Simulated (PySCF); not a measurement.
Geometries of 2 isomers of C2H6GaN, from PySCF 2.14.0, PBE0-D3(BJ)/def2-SVP geometry optimisation, gas phase. One conformer each, no zero-point energy, no frequencies.

Task: Which isomer lies lower at this level?
A.
```xyz
10
angstrom
Ga     0.011   -0.008   -2.454
C      0.022   -0.007   -0.332
N      0.015   -0.008    0.829
C      0.012   -0.007    2.237
H     -1.023   -0.037    2.605
H      0.501    0.905    2.607
H      0.555   -0.887    2.609
H      1.571   -0.004   -2.711
H     -0.775    1.342   -2.695
H     -0.764   -1.365   -2.691
```
B.
```xyz
10
angstrom
C      2.223   -0.143   -0.065
C      0.794   -0.049    0.145
N     -0.343    0.025    0.311
Ga    -2.455    0.157    0.625
H      2.655    0.865   -0.152
H      2.429   -0.703   -0.988
H      2.691   -0.663    0.784
H     -2.912   -0.539   -0.717
H     -2.557    1.731    0.723
H     -2.524   -0.680    1.963
```

Result: B. That is `C(#[N+][GaH3-])C`, 18.1 kcal/mol below the other.

```csv
SMILES,atoms numbered as above,E (Eh),relative (kcal/mol),relative (kJ/mol),dipole (D)
CC#[N+][GaH3-],[CH3:1][C:2]#[N+:3][GaH3-:4],-2058.63692,0.0,0.0,7.63
[H][Ga]([H])([H])<-[C-]#[N+]C,–,-2058.60805,18.1,75.8,7.58
```

Of two timed runs behind this (PBE0-D3(BJ)/def2-SVP geometry optimisation; inputs of 10 atoms), the shorter needed 23 s of wall time and the longer 77 s, on one thread of Intel Xeon at 2.5 GHz (where recorded). Some hosts were shared with other jobs, which can slow a run.
